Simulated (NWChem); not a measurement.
System: Al2F6; SMILES of its parts [F][Al]([F])[F].[F][Al]([F])[F]

The following NWChem deck was run.

```
start job
memory heap 200 mb stack 900 mb global 1100 mb
geometry units angstroms
  Al     1.353570    -0.003081    -0.004050
  Al    -1.353570     0.003028     0.004050
  F      0.002567     1.173931    -0.002888
  F      2.041121    -0.001195     1.465162
  F      2.032271    -0.007996    -1.477392
  F     -0.002713    -1.173931     0.002889
  F     -2.032270     0.008425     1.477391
  F     -2.041121     0.000766    -1.465161
end
basis spherical
  * library 6-31g*
end
dft
  xc b3lyp
  iterations 150
end
driver
  maxiter 120
end
task dft optimize
task dft freq
```

Parts of the log:

```
             Northwest Computational Chemistry Package (NWChem) 7.3.0
             --------------------------------------------------------

 D2H symmetry detected

                             Geometry "geometry" -> ""
                             -------------------------

 Output coordinates in angstroms (scale by  1.889725989 to convert to a.u.)

  No.       Tag          Charge          X              Y              Z
 ---- ---------------- ---------- -------------- -------------- --------------
    1 Al                  13.0000     0.00000000     1.35357951     0.00000000
    2 Al                  13.0000     0.00000000    -1.35357951     0.00000000
    3 F                    9.0000     0.00000000     0.00000000     1.17393752
    4 F                    9.0000     1.47128760     2.03671011     0.00000000
    5 F                    9.0000    -1.47128760     2.03671011     0.00000000
    6 F                    9.0000     0.00000000     0.00000000    -1.17393752
    7 F                    9.0000     1.47128760    -2.03671011     0.00000000
    8 F                    9.0000    -1.47128760    -2.03671011     0.00000000

 Effective nuclear repulsion energy (a.u.)     600.0793596685

      Symmetry information
      --------------------

 Group name             D2h
 Group number             26
 Group order               8
 No. of unique centers     3

                                Z-matrix (autoz)
                                --------

 Units are Angstrom for bonds and degrees for angles

      Type          Name      I     J     K     L     M      Value
      ----------- --------  ----- ----- ----- ----- ----- ----------
    1 Stretch                  1     2                       2.70716
    2 Stretch                  1     3                       1.79173
    3 Stretch                  1     4                       1.62215
    4 Stretch                  1     5                       1.62215
    5 Stretch                  1     6                       1.79173
    6 Stretch                  2     3                       1.79173
    7 Stretch                  2     6                       1.79173
    8 Stretch                  2     7                       1.62215
    9 Stretch                  2     8                       1.62215
   10 Bend                     1     2     3                40.93457
   11 Bend                     1     2     6                40.93457
   12 Bend                     1     2     7               114.90582
   13 Bend                     1     2     8               114.90582
   14 Bend                     1     3     2                98.13086
   15 Bend                     1     6     2                98.13086
   16 Bend                     2     1     3                40.93457
   17 Bend                     2     1     4               114.90582
   18 Bend                     2     1     5               114.90582
   19 Bend                     2     1     6                40.93457
   20 Bend                     3     1     4               108.55076
   21 Bend                     3     1     5               108.55076
   22 Bend                     3     1     6                81.86914
   23 Bend                     3     2     6                81.86914
   24 Bend                     3     2     7               108.55076
   25 Bend                     3     2     8               108.55076
   26 Bend                     4     1     5               130.18836
   27 Bend                     4     1     6               108.55076
   28 Bend                     5     1     6               108.55076
   29 Bend                     6     2     7               108.55076
   30 Bend                     6     2     8               108.55076
   31 Bend                     7     2     8               130.18836
   32 Torsion                  1     3     2     6           0.00000
   33 Torsion                  1     3     2     7         106.92045
   34 Torsion                  1     3     2     8        -106.92045
   35 Torsion                  1     6     2     3          -0.00000
   36 Torsion                  1     6     2     7        -106.92045
   37 Torsion                  1     6     2     8         106.92045
   38 Torsion                  2     3     1     4        -106.92045
   39 Torsion                  2     3     1     5         106.92045
   40 Torsion                  2     3     1     6          -0.00000
   41 Torsion                  2     6     1     3           0.00000
   42 Torsion                  2     6     1     4         106.92045
   43 Torsion                  2     6     1     5        -106.92045
   44 Torsion                  3     1     2     6         180.00000
   45 Torsion                  3     1     2     7         -90.00000
   46 Torsion                  3     1     2     8          90.00000
   47 Torsion                  3     2     1     4          90.00000
   48 Torsion                  3     2     1     5         -90.00000
   49 Torsion                  3     2     1     6         180.00000
   50 Torsion                  4     1     2     6         -90.00000
   51 Torsion                  4     1     2     7           0.00000
   52 Torsion                  4     1     2     8         180.00000
   53 Torsion                  5     1     2     6          90.00000
   54 Torsion                  5     1     2     7         180.00000
   55 Torsion                  5     1     2     8          -0.00000
   56 Torsion                  6     1     2     7          90.00000
   57 Torsion                  6     1     2     8         -90.00000

                           NWChem Geometry Optimization
                           ----------------------------

 maximum gradient threshold         (gmax) =   0.000450
 rms gradient threshold             (grms) =   0.000300
 maximum cartesian step threshold   (xmax) =   0.001800
 rms cartesian step threshold       (xrms) =   0.001200
 fixed trust radius                (trust) =   0.300000
 source of zmatrix                         =   autoz

          -------------------
          Energy Minimization
          -------------------

 Using diagonal initial Hessian
 Scaling for Hessian diagonals: bonds = 1.00  angles = 0.25  torsions = 0.10

          --------
          Step   0

[...]

      ----------------------
      Optimization converged
      ----------------------

  Step       Energy      Delta E   Gmax     Grms     Xrms     Xmax
  ---- ---------------- -------- -------- -------- -------- --------
@    5   -1084.42368422 -6.6D-07  0.00007  0.00002  0.00061  0.00135
                                     ok       ok       ok       ok

                                Z-matrix (autoz)
                                --------

 Units are Angstrom for bonds and degrees for angles

[...]

 Rotational Constants
 --------------------
 A=   0.079828 cm-1  (  0.114851 K)
 B=   0.033058 cm-1  (  0.047562 K)
 C=   0.027402 cm-1  (  0.039425 K)

 Temperature                      =   298.15K
 frequency scaling parameter      =   1.0000

 Zero-Point correction to Energy  =   11.435 kcal/mol  (  0.018223 au)
 Thermal correction to Energy     =   17.300 kcal/mol  (  0.027569 au)
 Thermal correction to Enthalpy   =   17.892 kcal/mol  (  0.028513 au)

 Total Entropy                    =   93.449 cal/mol-K
   - Translational                =   41.245 cal/mol-K (mol. weight = 167.9535)
   - Rotational                   =   26.724 cal/mol-K (symmetry #  =        4)
   - Vibrational                  =   25.480 cal/mol-K

 Cv (constant volume heat capacity) =   30.403 cal/mol-K
   - Translational                  =    2.979 cal/mol-K
   - Rotational                     =    2.979 cal/mol-K
   - Vibrational                    =   24.444 cal/mol-K

[normal modes left out]

 ----------------------------------------------------------------------------
 Normal Eigenvalue ||           Projected Infra Red Intensities
  Mode   [cm**-1]  || [atomic units] [(debye/angs)**2] [(KM/mol)] [arbitrary]
 ------ ---------- || -------------- ----------------- ---------- -----------
    1        0.000 ||    0.000000           0.000         0.000       0.000
    2        0.000 ||    0.000000           0.000         0.000       0.000
    3        0.000 ||    0.000000           0.000         0.000       0.000
    4        0.000 ||    0.000000           0.000         0.000       0.000
    5        0.000 ||    0.000000           0.000         0.000       0.000
    6        0.000 ||    0.000000           0.000         0.000       0.000
    7       56.369 ||    0.002477           0.057         2.415       0.495
    8       97.676 ||    0.000000           0.000         0.000       0.000
    9      173.890 ||    0.000000           0.000         0.000       0.000
   10      175.825 ||    0.000000           0.000         0.000       0.000
   11      198.724 ||    0.000000           0.000         0.000       0.000
   12      211.681 ||    0.061547           1.420        59.999      12.298
   13      235.096 ||    0.077901           1.797        75.941      15.566
   14      265.794 ||    0.000000           0.000         0.000       0.000
   15      322.453 ||    0.041821           0.965        40.769       8.357
   16      397.800 ||    0.000000           0.000         0.000       0.000
   17      464.602 ||    0.000000           0.000         0.000       0.000
   18      565.610 ||    0.176608           4.074       172.166      35.290
   19      589.154 ||    0.000000           0.000         0.000       0.000
   20      603.960 ||    0.243240           5.612       237.123      48.604
   21      809.363 ||    0.319246           7.365       311.217      63.792
   22      853.439 ||    0.000000           0.000         0.000       0.000
   23      984.851 ||    0.000000           0.000         0.000       0.000
   24      996.711 ||    0.278237           6.419       271.239      55.597
 ----------------------------------------------------------------------------
```

Level: B3LYP/6-31G* (spherical d).
